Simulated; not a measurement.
cis-[FeBr2(NCMe)4]+ (C₈H₁₂Br₂FeN₄⁺). Total charge 1; sextet. Geometry PBE-D4/def2-SVP; atoms count from 1.

```xyz
27

Fe   -0.638    0.382    0.925
Br   -2.991    0.607    1.083
N     1.494    0.024    0.358
C     2.653   -0.089    0.282
C     4.096   -0.217    0.220
H     4.540    0.062    1.197
H     4.508    0.449   -0.564
H     4.380   -1.262   -0.016
Br    0.140    1.097    3.045
N    -0.935   -0.356   -1.164
C    -1.318   -0.707   -2.209
C    -1.825   -1.137   -3.498
H    -2.926   -1.009   -3.530
H    -1.584   -2.206   -3.669
H    -1.370   -0.536   -4.311
N    -0.385    2.315    0.035
C    -0.387    3.446   -0.249
C    -0.409    4.858   -0.574
H     0.118    5.434    0.213
H    -1.458    5.213   -0.634
H     0.089    5.040   -1.547
N    -0.669   -1.685    1.489
C    -0.823   -2.724    1.996
C    -1.033   -4.000    2.650
H    -2.119   -4.191    2.761
H    -0.568   -3.988    3.657
H    -0.582   -4.820    2.055
```

Single mean-field runs in def2-TZVP are fitted with def2-universal-jkfit.

(1) Estimate the Mulliken populations from the PBE0/def2-TZVP orbitals of the program.

(2) Where does the spin sit?

(3) And the Mayer bond orders between heavy atoms (over 0.3)?

Results:

(1) 
```json
{"atom": "Fe1", "charge (e)": "0.38", "spin (α − β)": "4.16", "d electrons": "6.09"}
{"atom": "Br2", "charge (e)": "-0.30", "spin (α − β)": "0.36", "d electrons": "–"}
{"atom": "N3", "charge (e)": "0.00", "spin (α − β)": "0.03", "d electrons": "–"}
{"atom": "C4", "charge (e)": "-0.08", "spin (α − β)": "0.00", "d electrons": "–"}
{"atom": "C5", "charge (e)": "-0.26", "spin (α − β)": "0.00", "d electrons": "–"}
{"atom": "H6", "charge (e)": "0.20", "spin (α − β)": "0.00", "d electrons": "–"}
{"atom": "H7", "charge (e)": "0.19", "spin (α − β)": "0.00", "d electrons": "–"}
{"atom": "H8", "charge (e)": "0.19", "spin (α − β)": "0.00", "d electrons": "–"}
{"atom": "Br9", "charge (e)": "-0.30", "spin (α − β)": "0.36", "d electrons": "–"}
{"atom": "N10", "charge (e)": "0.00", "spin (α − β)": "0.03", "d electrons": "–"}
{"atom": "C11", "charge (e)": "-0.08", "spin (α − β)": "0.00", "d electrons": "–"}
{"atom": "C12", "charge (e)": "-0.26", "spin (α − β)": "0.00", "d electrons": "–"}
{"atom": "H13", "charge (e)": "0.20", "spin (α − β)": "0.00", "d electrons": "–"}
{"atom": "H14", "charge (e)": "0.19", "spin (α − β)": "0.00", "d electrons": "–"}
{"atom": "H15", "charge (e)": "0.19", "spin (α − β)": "0.00", "d electrons": "–"}
{"atom": "N16", "charge (e)": "0.06", "spin (α − β)": "0.02", "d electrons": "–"}
{"atom": "C17", "charge (e)": "-0.02", "spin (α − β)": "0.01", "d electrons": "–"}
{"atom": "C18", "charge (e)": "-0.26", "spin (α − β)": "0.00", "d electrons": "–"}
{"atom": "H19", "charge (e)": "0.20", "spin (α − β)": "0.00", "d electrons": "–"}
{"atom": "H20", "charge (e)": "0.20", "spin (α − β)": "0.00", "d electrons": "–"}
{"atom": "H21", "charge (e)": "0.19", "spin (α − β)": "0.00", "d electrons": "–"}
{"atom": "N22", "charge (e)": "0.06", "spin (α − β)": "0.03", "d electrons": "–"}
{"atom": "C23", "charge (e)": "-0.02", "spin (α − β)": "0.01", "d electrons": "–"}
{"atom": "C24", "charge (e)": "-0.26", "spin (α − β)": "0.00", "d electrons": "–"}
{"atom": "H25", "charge (e)": "0.20", "spin (α − β)": "0.00", "d electrons": "–"}
{"atom": "H26", "charge (e)": "0.20", "spin (α − β)": "0.00", "d electrons": "–"}
{"atom": "H27", "charge (e)": "0.19", "spin (α − β)": "0.00", "d electrons": "–"}
```
Mulliken values depend strongly on the basis.

(2) Summed by element: Fe 4.16, Br 0.72, N 0.10, C 0.02, H 0.00, of 5 unpaired in all. Largest on single atoms: Fe1 4.16, Br9 0.36, Br2 0.36.

(3) Fe1–Br2 1.18 (2.37 Å); Fe1–N3 0.36 (2.24 Å); Fe1–Br9 1.18 (2.37 Å); Fe1–N10 0.36 (2.24 Å); Fe1–N16 0.45 (2.14 Å); Fe1–N22 0.45 (2.14 Å); N3–C4 2.78 (1.17 Å); C4–C5 0.98 (1.45 Å); N10–C11 2.78 (1.17 Å); C11–C12 0.98 (1.45 Å); N16–C17 2.71 (1.17 Å); C17–C18 0.97 (1.45 Å); N22–C23 2.71 (1.17 Å); C23–C24 0.97 (1.45 Å).
